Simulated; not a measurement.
`[CH3][Ge]([OH])([OH])[Cl]` and `[CH3][Ge]([OH])([OH])[SiH3]` differ in one atom or group.

PBE0-D4/def2-TZVP geometries, multiplicity 1. Each molecule was computed in one conformer, which needn't be the lowest.

Scalar relativity is left out up to krypton.

```tsv
property	`[CH3][Ge]([OH])([OH])[Cl]`
HOMO energy (B3LYP/def2-TZVPP) / eV	-8.61
HOMO–LUMO gap (PBE0/def2-TZVPP) / eV	8.97
LUMO energy (PBE0/def2-TZVPP) / eV	0.08
HOMO–LUMO gap (ωB97M-V/def2-TZVPP) / eV	12.98
size of the dipole moment (PBE/def2-TZVPP) / D	0.86
LUMO energy (PBE/def2-TZVPP) / eV	-0.90
```

Give the same properties after the change, and the shifts. (An estimate is asked.)

The program gave:
```
                                      property  `[CH3][Ge]([OH])([OH])[SiH3]`  shift
           HOMO energy (B3LYP/def2-TZVPP) / eV                          -7.61   1.00
          HOMO–LUMO gap (PBE0/def2-TZVPP) / eV                           7.90  -1.07
            LUMO energy (PBE0/def2-TZVPP) / eV                           0.08   0.00
       HOMO–LUMO gap (ωB97M-V/def2-TZVPP) / eV                          11.69  -1.29
size of the dipole moment (PBE/def2-TZVPP) / D                           0.57  -0.29
             LUMO energy (PBE/def2-TZVPP) / eV                          -0.75   0.15
```

Dipoles are sizes alone; their direction can turn.

B3LYP here is the variant with VWN-RPA as its local correlation; programs differ in this.

Positive LUMOs are unbound, so they and the gaps depend on the basis.

Wall times of runs on species here (10 to 13 atoms): PBE0-D4/def2-TZVPP single point (2 runs), 2.8 to 5.5 s each on 2 to 4 threads, plus one NVIDIA H100 GPU for one of the runs; PBE0-D4/def2-TZVP vibrational analysis, 3.1 min on 4 threads. The processor was AMD EPYC 7R13 (where recorded). Some hosts and some GPUs were shared with other jobs. The program was a development build.
